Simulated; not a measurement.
Reaction (redistribution): `[CH3][Al]([Cl])[BH]O` + `O[SiH2]N[SiH3]` → `OBN[SiH2]O` + `[CH3][Al]([SiH3])[Cl]`

Gas-phase electronic energies from the program, PBE0-D4/def2-TZVP geometries. CCSD(T)/CBS is the MP2 limit (def2-TZVPP, def2-QZVPP) plus CCSD(T) − MP2 in def2-TZVPP, frozen cores. DFT in def2-TZVPP. B3LYP here is the variant with VWN-RPA as its local correlation; programs differ in this. One conformer a species, not always the lowest.

```
         level  ΔE (kcal/mol)
         B3LYP          -23.7
MP2/def2-TZVPP          -22.8
```

Problem. What does CCSD(T)/CBS give? (Estimate.)

Solution. The program gave: -23.0 kcal/mol. The listed levels differ from it by -0.7, 0.2 kcal/mol.

Largest T1 diagnostic among the species: 0.012.

In def2-TZVPP, CCSD(T) changes the Hartree–Fock value by −1.5 kcal/mol (the triples alone add −0.3 kcal/mol) and MP2 changes it by −0.9 kcal/mol.

CCSD(T)/CBS has its own doubt, a few kJ/mol and more with outer-core shells, so smaller differences from it don't rank the levels.

Wall-clock times of runs on species here: PBE0-D4/def2-TZVP vibrational analysis (2 runs), 76 s to 1.7 min each. They ran on 2 to 4 threads of virtual AMD Turin (where recorded). Some shared hosts; development build.
